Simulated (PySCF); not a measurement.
PySCF input (TPSSh/def2-TZVPD):

```python
from pyscf import gto, scf, dft

mol = gto.M(
    atom='''
    Sn   -0.00320074    0.00045965   -0.03349655
    H     0.08911333   -1.51299313    0.81594046
    H     0.07092378    1.49001039    0.85888713
    ''',
    basis='def2-tzvpd',
    ecp='def2-tzvp',
    charge=1,
    spin=1,
    verbose=4,
)

mf = dft.UKS(mol, xc='tpssh').density_fit(auxbasis='def2-universal-jkfit')
mf.grids.level = 3
mf.conv_tol = 1e-9
mf.max_cycle = 100
mf.max_memory = 1500
mf.kernel()
if not mf.converged:
    mf = mf.newton()
    mf.kernel(mf.make_rdm1())
for _ in range(2):
    mo, _, stable, _ = mf.stability(return_status=True)
    if stable:
        break
    mf.kernel(mf.make_rdm1(mo, mf.mo_occ))
mf.analyze()
```

End of the output:

```
Extra cycle  E= -215.071332767194  delta_E= -1.34e-12  |g|= 6e-07  |ddm|= 1.97e-06
converged SCF energy = -215.071332767194  <S^2> = 0.75453911  2S+1 = 2.004534
uhf_internal: lowest eigs of H = [0.15236101 0.22282707 0.37457828]
<class 'pyscf.df.df_jk.DFUKS'> wavefunction is stable in the internal stability analysis
**** SCF Summaries ****
Total Energy =                        -215.071332767194406
Nuclear Repulsion Energy =              13.573173827673077
One-electron Energy =                 -397.509257885231591
Two-electron Energy =                  168.864751290364097
Two-electron Coulomb Energy =          187.288235838033074
DFT Exchange-Correlation Energy =      -18.423484547668973
HOMO-LUMO gap [eV] =                     2.219405452525387
**** MO energy ****
                             alpha | beta                alpha | beta
MO #1   energy= -5.31652780969323  | -5.31458466088106  occ= 1 | 1
MO #2   energy= -3.67851571072094  | -3.67707811748843  occ= 1 | 1
MO #3   energy= -3.66799056034689  | -3.6641212411869   occ= 1 | 1
MO #4   energy= -3.66084969562212  | -3.66048700872403  occ= 1 | 1
MO #5   energy= -1.28159413301556  | -1.2778900500873   occ= 1 | 1
MO #6   energy= -1.27912553543672  | -1.27398715903003  occ= 1 | 1
MO #7   energy= -1.27326522955002  | -1.27167253002727  occ= 1 | 1
MO #8   energy= -1.26823010928934  | -1.26322708071815  occ= 1 | 1
MO #9   energy= -1.26547393650607  | -1.26127020527134  occ= 1 | 1
MO #10  energy= -0.739699477271268 | -0.714075715869799 occ= 1 | 1
MO #11  energy= -0.582665590317682 | -0.553723803949132 occ= 1 | 1
MO #12  energy= -0.480512010052949 | -0.398950363362326 occ= 1 | 0
MO #13  energy= -0.367202933440846 | -0.351766511607877 occ= 0 | 0
MO #14  energy= -0.241019965179976 | -0.221699820475769 occ= 0 | 0
MO #15  energy= -0.198802526502786 | -0.170068519308423 occ= 0 | 0
MO #16  energy= -0.146746754805662 | -0.138194360250424 occ= 0 | 0
MO #17  energy= -0.114911423257495 | -0.109839272823466 occ= 0 | 0
MO #18  energy= -0.11175568309026  | -0.0966746146737985 occ= 0 | 0
MO #19  energy= -0.10996686597041  | -0.0943533546870966 occ= 0 | 0
MO #20  energy= -0.0906674270319314 | -0.0846182235603692 occ= 0 | 0
MO #21  energy= -0.0799326213388811 | -0.0598334441408131 occ= 0 | 0
MO #22  energy= -0.066812051095841 | -0.0580152469451045 occ= 0 | 0
MO #23  energy= -0.0470560832695597 | -0.0376495569765183 occ= 0 | 0
MO #24  energy= -0.0202025854542454 | -0.0062227690522727 occ= 0 | 0
MO #25  energy= 0.0237929075370626 | 0.0357620857315656 occ= 0 | 0
MO #26  energy= 0.0320829522536874 | 0.0384300375685111 occ= 0 | 0
MO #27  energy= 0.0392112641162623 | 0.0512422940043293 occ= 0 | 0
MO #28  energy= 0.0414171492424092 | 0.0526868496446012 occ= 0 | 0
MO #29  energy= 0.0647608362787784 | 0.0785922808572401 occ= 0 | 0
MO #30  energy= 0.0866393117071729 | 0.0995969353340511 occ= 0 | 0
MO #31  energy= 0.0964946834767444 | 0.111803745014575  occ= 0 | 0
MO #32  energy= 0.103792561791458  | 0.115136362726659  occ= 0 | 0
MO #33  energy= 0.12393713782498   | 0.131412477786172  occ= 0 | 0
MO #34  energy= 0.152974916627703  | 0.164836018532927  occ= 0 | 0
MO #35  energy= 0.190401225700028  | 0.197416697355001  occ= 0 | 0
MO #36  energy= 0.201291418082236  | 0.217562339851048  occ= 0 | 0
MO #37  energy= 0.279059162000995  | 0.293829031458468  occ= 0 | 0
MO #38  energy= 0.286145208726584  | 0.300056690929245  occ= 0 | 0
MO #39  energy= 0.45207551536838   | 0.46200341892773   occ= 0 | 0
MO #40  energy= 0.457473696939378  | 0.479706811351349  occ= 0 | 0
MO #41  energy= 0.46474564781558   | 0.491158708457142  occ= 0 | 0
MO #42  energy= 0.503844029616326  | 0.524197942512645  occ= 0 | 0
MO #43  energy= 0.504888622149936  | 0.524612876714028  occ= 0 | 0
MO #44  energy= 0.514763644265596  | 0.525884164848564  occ= 0 | 0
MO #45  energy= 0.560964719137516  | 0.576507924870702  occ= 0 | 0
MO #46  energy= 0.591655016727862  | 0.605312735664407  occ= 0 | 0
MO #47  energy= 0.745803146384805  | 0.766705109179232  occ= 0 | 0
MO #48  energy= 0.760317353673212  | 0.773119392624952  occ= 0 | 0
MO #49  energy= 0.909473394609225  | 0.926889779302879  occ= 0 | 0
MO #50  energy= 0.917314307720691  | 0.93085982562269   occ= 0 | 0
MO #51  energy= 0.921604679211871  | 0.934143758600406  occ= 0 | 0
MO #52  energy= 0.931559001230622  | 0.950332347649653  occ= 0 | 0
MO #53  energy= 0.955098964742162  | 0.96964570473071   occ= 0 | 0
MO #54  energy= 1.41628352905974   | 1.45012605881639   occ= 0 | 0
MO #55  energy= 1.46163863856009   | 1.49269119958105   occ= 0 | 0
MO #56  energy= 1.48687515169389   | 1.51651254848989   occ= 0 | 0
MO #57  energy= 1.54350651471435   | 1.573092727992     occ= 0 | 0
MO #58  energy= 1.94591238239404   | 1.96466124784547   occ= 0 | 0
MO #59  energy= 1.95971375320382   | 1.97111944196194   occ= 0 | 0
MO #60  energy= 1.96596305737372   | 1.97144797671352   occ= 0 | 0
MO #61  energy= 1.97075440319104   | 1.99209534891122   occ= 0 | 0
MO #62  energy= 2.02648764850248   | 2.03051677681227   occ= 0 | 0
MO #63  energy= 2.04061841833172   | 2.04430694911609   occ= 0 | 0
MO #64  energy= 2.04241429271247   | 2.04883408169724   occ= 0 | 0
MO #65  energy= 2.07285901630322   | 2.08342720777813   occ= 0 | 0
MO #66  energy= 2.12492674247759   | 2.13496636630879   occ= 0 | 0
MO #67  energy= 2.51066227906585   | 2.54538284258121   occ= 0 | 0
MO #68  energy= 2.61946798470847   | 2.65870512245868   occ= 0 | 0
MO #69  energy= 3.06034914936431   | 3.07560289328223   occ= 0 | 0
MO #70  energy= 35.8222192053184   | 35.8234046808961   occ= 0 | 0
MO #71  energy= 36.4338721160989   | 36.4350398275072   occ= 0 | 0
MO #72  energy= 36.583043268817    | 36.5859557466507   occ= 0 | 0
MO #73  energy= 36.7083093968744   | 36.7080922078056   occ= 0 | 0
MO #74  energy= 113.203585806302   | 113.204427917708   occ= 0 | 0

[...]
```
